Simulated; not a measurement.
A further run on LiCp (C₅H₅Li).

```yaml
crystal:
  periodic: [false, false, false]
  atoms:
    - {symbol: Li, position_ang: [-0.025400, 0.018779, -1.561371]}
    - {symbol: C, position_ang: [-0.910432, 0.785978, 0.169976]}
    - {symbol: C, position_ang: [0.469562, 1.110015, 0.151219]}
    - {symbol: C, position_ang: [1.203909, -0.102382, 0.125417]}
    - {symbol: C, position_ang: [0.277749, -1.175711, 0.126563]}
    - {symbol: C, position_ang: [-1.028961, -0.626668, 0.155333]}
    - {symbol: H, position_ang: [-1.735538, 1.498012, 0.212801]}
    - {symbol: H, position_ang: [0.892447, 2.115065, 0.177103]}
    - {symbol: H, position_ang: [2.290786, -0.193581, 0.127888]}
    - {symbol: H, position_ang: [0.527141, -2.237510, 0.130217]}
    - {symbol: H, position_ang: [-1.961253, -1.191986, 0.184865]}
basis:
  gaussian: {orbitals: STO-3G}
hamiltonian: {xc: {name: wB97X}, pseudopotentials: {relativity: scalar}}
scf: {omitted_lower_state_checks: [starts]}
output: {forces: true}
```

```sh
$ dft run in.yaml --threads 4 --pin off --events-out ev --progress --plain --max-ram 3916MiB
```

Output, abridged:

```
Functional definition: wB97X
  name "wB97X"
  cite "Chai & Head-Gordon, J. Chem. Phys. 128, 084106 (2008) doi:10.1063/1.2834918"
  cite "Becke, J. Chem. Phys. 107, 8554 (1997) doi:10.1063/1.475007"
  parameter omega = 0.3/bohr
  parameter cx = 0.157706
  parameter cx1 = 0.726479
  parameter cx2 = 1.04760
  parameter cx3 = -5.70635
  parameter cx4 = 13.2794
  parameter css1 = -4.33879
  parameter css2 = 18.2308
  parameter css3 = -31.7430
  parameter css4 = 17.2901
  parameter cos1 = 2.37031
  parameter cos2 = -11.3995
  parameter cos3 = 6.58405
  parameter cos4 = -3.78132
  # The coefficients of nought are those of the uniform gas.
  exchange = spin_sum(e_x_unif_sr(omega)*poly(b97_u_x, 1 - cx, cx1, cx2, cx3, cx4)) + cx*exact_x_sr(omega)
      + exact_x_lr(omega)
  correlation = spin_sum(e_c_pw_same_spin*poly(b97_u_same, 1, css1, css2, css3, css4))
      + integral(e_c_pw_opposite_spin*poly(b97_u_opposite, 1, cos1, cos2, cos3, cos4))
these checks for a lower state are left out or cut short: starts
485 factors; integrals over basis functions are off by at most 9.3e-5 eV
185 factors; integrals over basis functions are off by at most 6.2e-6 eV
mean field evaluation 1: about -5405.2052 eV, gradient 8.5e0 eV
mean field evaluation 2: about -5405.5752 eV, gradient 2.0e0 eV
mean field evaluation 4: about -5405.5988 eV, gradient 4.6e-1 eV
mean field evaluation 8: about -5405.6658 eV, gradient 1.2e-2 eV
mean field -5405.66582603 eV, -198.6545550145 hartree, gradient 2.2e-5 eV, S^2 0.000000; 0 other end points of the search recorded, 0 dependent functions left out
the calculation of the forces begins
reference -5405.66578751 eV, -198.6545535990 hartree; 19, 19 occupied and 16, 16 virtual orbitals, 485 factors
Total energy: -5405.66578751 eV, -198.6545535990 hartree
Relativity: scalar
Atom 0 at    -0.025400     0.018779    -1.561371 Å, force     0.009339    -0.006918     0.580261 eV/Å
Atom 1 at    -0.910432     0.785978     0.169976 Å, force    -0.537859     0.459535    -0.336988 eV/Å
Atom 2 at     0.469562     1.110015     0.151219 Å, force     0.269680     0.647955    -0.344198 eV/Å
Atom 3 at     1.203909    -0.102382     0.125417 Å, force     0.688919    -0.053074    -0.373171 eV/Å
Atom 4 at     0.277749    -1.175711     0.126563 Å, force     0.155696    -0.675792    -0.353499 eV/Å
Atom 5 at    -1.028961    -0.626668     0.155333 Å, force    -0.604564    -0.357401    -0.353404 eV/Å
Atom 6 at    -1.735538     1.498012     0.212801 Å, force    -0.020372     0.018335     0.237018 eV/Å
Atom 7 at     0.892447     2.115065     0.177103 Å, force     0.015886     0.026839     0.237265 eV/Å
Atom 8 at     2.290786    -0.193581     0.127888 Å, force     0.036127    -0.005787     0.234006 eV/Å
Atom 9 at     0.527141    -2.237510     0.130217 Å, force     0.010967    -0.033912     0.237561 eV/Å
Atom 10 at    -1.961253    -1.191986     0.184865 Å, force    -0.023819    -0.019781     0.235148 eV/Å
Dipole moment:    -0.006077     0.004496    -0.373860 e Å
Checks for a lower state left out: starts
```

Run time 1.7 s (4 threads of Arm Neoverse V2 on a shared host).
